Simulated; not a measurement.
Reaction (redistribution): `B[AsH2]` + `CN(C)[SiH3]` → `CN([SiH3])[AsH2]` + `BC`

Calculated with an electronic-structure code (gas phase, PBE0-D4/def2-TZVP geometries, no zero-point term in ΔE). CBS: MP2 limit from def2 TZ/QZ plus the TZ coupled-cluster correction, frozen cores. This one scheme is used for every species. Functionals use def2-TZVPP. B3LYP here is the variant with VWN-RPA as its local correlation; programs differ in this. For As outer-core shells are correlated without core-valence functions, which leaves a few kJ/mol of doubt a bond. Scalar relativity is left out up to krypton.

`B[AsH2]`:

Z-matrix (Å, degrees):
```
B
As 1 1.979
H 1 1.193 2 119.5
H 1 1.193 2 119.5 3 -170.9
H 2 1.512 1 100.6 3 -44.5
H 2 1.512 1 100.6 3 -144.6
```

`CN(C)[SiH3]`:

```xyz
13

C     1.258    0.660    0.384
N    -0.068    0.194    0.062
C    -0.793   -0.319    1.198
Si   -0.469   -0.294   -1.535
H     1.910   -0.140    0.765
H     1.212    1.442    1.152
H     1.737    1.091   -0.499
H    -0.871    0.447    1.979
H    -0.311   -1.201    1.647
H    -1.807   -0.602    0.908
H     0.021   -1.652   -1.933
H     0.134    0.685   -2.478
H    -1.951   -0.310   -1.651
```

`CN([SiH3])[AsH2]`:

Z-matrix (Å, degrees):
```
C
N 1 1.455
H 1 1.094 2 110.6
H 1 1.094 2 109.7 3 118.4
H 1 1.098 2 113.5 3 -121.2
Si 2 1.724 1 120.0 3 -158.7
As 2 1.854 1 114.5 3 45.0
H 6 1.494 2 113.6 1 -80.5
H 6 1.485 2 108.7 1 159.5
H 6 1.489 2 108.1 1 39.3
H 7 1.525 2 95.9 1 -162.0
H 7 1.538 2 99.9 1 105.8
```

`BC`:

```xyz
7

B     0.437    0.439   -0.624
C    -0.263   -0.348    0.511
H     0.582    1.626   -0.552
H     0.789   -0.113   -1.628
H    -0.198    0.108    1.501
H    -1.331   -0.303    0.231
H    -0.016   -1.409    0.562
```

Task: Is it downhill or uphill in electronic energy at CCSD(T)/CBS, and by how much? (Best estimate.)

Result: Computed: Downhill: ΔE = -19.3 kJ/mol.

Task: What do these levels give: PBE-D4, r2SCAN-D4, PBE0-D4, B3LYP-D4, ωB97M-V, r2SCAN, MP2/def2-TZVPP, SCS-MP2/def2-TZVPP, CCSD/def2-TZVPP, HF/def2-QZVPP, HF/CBS(def2), CCSD/CBS(def2)? (An estimate is asked.)

Result: the program gave: PBE-D4 -14.5, r2SCAN-D4 -16.4, PBE0-D4 -14.7, B3LYP-D4 -22.6, ωB97M-V -24.0, r2SCAN -15.9, MP2/def2-TZVPP -23.4, SCS-MP2/def2-TZVPP -24.8, CCSD/def2-TZVPP -19.1, HF/def2-QZVPP -21.6, HF/CBS(def2) -21.7, CCSD/CBS(def2) -19.1 kJ/mol.

Largest T1 diagnostic among the species: 0.014.

The D4 term adds −4.5 kJ/mol with B3LYP and −2.4 kJ/mol with PBE0; it sums over pairs of atoms, weighted by their polarisabilities, and B3LYP, whose exchange is more repulsive, gets the larger term.

Wall-clock times of runs on species here (6 to 13 atoms): PBE-D4/def2-TZVPP single point (4 runs), 1.3 to 3.1 s each on 2 to 4 threads; r2SCAN-D4/def2-TZVPP single point (4 runs), 1.9 to 6.5 s each on 2 to 4 threads; B97M-V/def2-TZVPP single point (3 runs), 3.1 to 4.7 s each on 2 to 4 threads; CCSD(T)/def2-QZVPP single point, 6.5 s on one NVIDIA H100 GPU, with 2 threads; MP2/def2-QZVPP single point (3 runs), 8 to 30 s each on 2 to 4 threads; CCSD(T)/def2-TZVPP single point (4 runs), 7 s to 4.2 min each on 2 to 4 threads. They ran on Arm Neoverse V2 or Intel Xeon Platinum 8581C (where recorded). Some hosts and some GPUs were shared, so the times are rough. The program was a development build.
